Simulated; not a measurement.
Species: Ac14+. Configuration: [Xe] 4f14 5d7. Method: scalar-relativistic Kohn-Sham, OLYP, spin-unpolarised, spherical densities, point nucleus; computed with a radial shooting solver on a logarithmic mesh with Libxc functionals.

Radial electron density D(r) = 4 pi r^2 rho(r):

```
   r/bohr * D(r) (the largest magnitude, 173, reaches the edge; | marks zero)
0.0005648 |  *
0.0007413 |   *
 0.000973 |     *
 0.001267 |       *
 0.001663 |          *
 0.002183 |               *
 0.002865 |                    *
 0.003731 |                          *
 0.004897 |                                *
 0.006428 |                                     *
 0.008437 |                                       *
  0.01107 |                                       *
  0.01442 |                                    *
  0.01893 |                                   *
  0.02484 |                                       *
  0.03261 |                                                *
  0.04246 |                                                      *
  0.05574 |                                                  *
  0.07316 |                                           *
  0.09603 |                                              *
    0.126 |                                                    *
   0.1641 |                                         *
   0.2154 |                              *
   0.2828 |                                   *
   0.3712 |                               *
   0.4833 |                 *
   0.6344 |          *
   0.8327 |       *
    1.093 |   *
    1.435 |*
    1.868 *
    2.452 *
```

D(r) has 4 maxima, at r = 0.00914, 0.0442, 0.124, 0.309 bohr, and minima at 0.0182, 0.0786, 0.221 bohr, inside which lie 1.85, 10.90, 30.16 electrons.

Timing: the run behind this needed 0.15 s on one thread (processor not recorded).
